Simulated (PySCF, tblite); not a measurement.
Isomers of C8H16N2. Level: GFN2-xTB in tblite, geometry and Hessian alike; calculated harmonic values, unscaled, isolated species. The method is semi-empirical: single wavenumbers can be off by several per cent or more. One conformer each.

Electronic energies: PBE0/pcSseg-1 single points on the GFN2-xTB geometries (PySCF, gas phase).

| SMILES | electronic energy, lowest = 0 (kcal/mol) |
| --- | --- |
| CC(C)=NNC1CCCC1 | 0.0 |
| C[C@@H]1CCCN(C2CC2)N1 | 18.9 |
| C=C[C@H]1CCCN(C)N1C | 30.2 |
| C=CCNN(CC)C1CC1 | 43.0 |
| CNN(C1CCC1)C1CC1 | 44.5 |

Question: How do GFN2-xTB zero-point energies change the relative energies?

Answer: 
| SMILES | ZPE (kcal/mol) | of it from modes above 1550 cm⁻¹ | electronic (kcal/mol) | with ZPE, lowest = 0 (kcal/mol) | lowest mode (cm⁻¹) | rings |
| --- | --- | --- | --- | --- | --- | --- |
| CC(C)=NNC1CCCC1 | 144.7 | 71.5 | 0.0 | 0.0 | 21 | 1 |
| C[C@@H]1CCCN(C2CC2)N1 | 145.7 | 69.0 | 18.9 | 19.9 | 57 | 2 |
| C=C[C@H]1CCCN(C)N1C | 144.1 | 70.7 | 30.2 | 29.6 | 48 | 1 |
| C=CCNN(CC)C1CC1 | 142.6 | 71.8 | 43.0 | 40.9 | 42 | 1 |
| CNN(C1CCC1)C1CC1 | 144.5 | 69.1 | 44.5 | 44.2 | 50 | 2 |

The zero-point energies span 3.1 kcal/mol, from `C=CCNN(CC)C1CC1` to `C[C@@H]1CCCN(C2CC2)N1`. The order is unchanged.

Question: And how do the electronic energies of GFN2-xTB itself compare?

Answer: `CC(C)=NNC1CCCC1` 0.0; `C[C@@H]1CCCN(C2CC2)N1` 12.9; `C=C[C@H]1CCCN(C)N1C` 22.0; `C=CCNN(CC)C1CC1` 46.8; `CNN(C1CCC1)C1CC1` 33.9 kcal/mol, lowest = 0. Against the energies above, taken from the same isomer `CC(C)=NNC1CCCC1`, the largest difference is 10.6 kcal/mol.

Question: What do entropy and thermal enthalpy add at 298.15 K and 1 bar (rigid rotor, harmonic oscillator, one conformer each)?

Answer: 
| SMILES | point group | symmetry number | S (cal/(mol K)) | H − H(0) (kcal/mol) | ZPE + H − H(0) − TS (kcal/mol) |
| --- | --- | --- | --- | --- | --- |
| C[C@@H]1CCCN(C2CC2)N1 | C1 | 1 | 97.3 | 6.91 | 123.6 |
| C=C[C@H]1CCCN(C)N1C | C1 | 1 | 101.7 | 7.52 | 121.3 |
| C=CCNN(CC)C1CC1 | C1 | 1 | 109.9 | 8.19 | 118.0 |
| CNN(C1CCC1)C1CC1 | C1 | 1 | 102.6 | 7.42 | 121.3 |

Not tabulated: `CC(C)=NNC1CCCC1` (lowest mode only 21 cm⁻¹).

Wall-clock times with 26 atoms in the input, where recorded: PBE0/pcSseg-1 NMR shielding in PySCF (5 runs), 61 s to 3.2 min each. They ran on one thread of Arm Neoverse V1 or Arm Neoverse V2 (where recorded). Some hosts were shared, so the times are rough.
